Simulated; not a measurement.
The same path of AlFH4N2 + H2 (10 atoms, charge 0, multiplicity 1) was run twice with different band settings. Lost on the way: H9–H10. Made: Al1–H9, N2–H10.

All numbers below come from RKS PBE-D4/6-31G* in the program.

Relaxed end points:

```xyz
10
Properties=species:S:1:pos:R:3
Al 0.175 0.378 0.087
N 0.136 0.098 1.848
H -0.719 0.045 2.398
H 0.951 -0.070 2.435
N 1.692 0.530 -0.833
H 2.628 0.510 -0.435
H 1.734 0.630 -1.846
F -1.278 0.523 -0.727
H -0.110 -3.233 1.382
H -0.068 -2.483 1.461
```

```xyz
10
Properties=species:S:1:pos:R:3
Al 0.145 -0.704 -0.103
N 0.067 -0.358 1.936
H -0.731 0.229 2.207
H 0.939 0.151 2.137
N 1.698 0.205 -0.446
H 2.421 -0.291 -0.972
H 1.659 1.161 -0.810
F -1.316 0.063 -0.493
H 0.209 -2.313 -0.187
H 0.048 -1.214 2.503
```

Common settings: movable images 7; climbing image yes; spring 5.0 eV/Å²; optimiser quadratic models (default); start path through a guess of the saddle point; iteration limit 60; end points relaxed.

| run | force threshold |
| --- | --- |
| 1 | 0.05 eV/Å |
| 2 | 0.2 eV/Å |

What does each run give, and how far can it be trusted?

Run 1: converged after 20 iterations, highest image 0.685 eV above the first end. A vibrational analysis at the climbing image gives one clearly imaginary mode, 1108i cm⁻¹: a first-order saddle point.
Run 2: converged after 12 iterations, highest image 0.688 eV above the first end. The threshold of 0.2 eV/Å is loose, so the images may lie well off the minimum-energy path. The order of the stationary point at the top wasn't checked.
The orbitals stay closed-shell, which can raise the energy where a bond breaks towards radicals; this wasn't checked here.

Wall times: PBE-D4/6-31G* relaxation (2 runs, 10 atoms), 36 to 42 s each; PBE-D4/6-31G* vibrational analysis, 93 s; PBE-D4/6-31G* path search (2 runs, 10 atoms), 3.5 to 5.2 min each. They ran on one thread of Arm Neoverse V1. Launch command: `dft run input.yaml --threads 1 --pin off --max-ram 2048MiB --backend cpu --events-out ev --progress --plain --runs-dir out`. The times give a sense of scale, and aren't a controlled comparison. The hosts were shared, so the times are rough. The program was a development build.
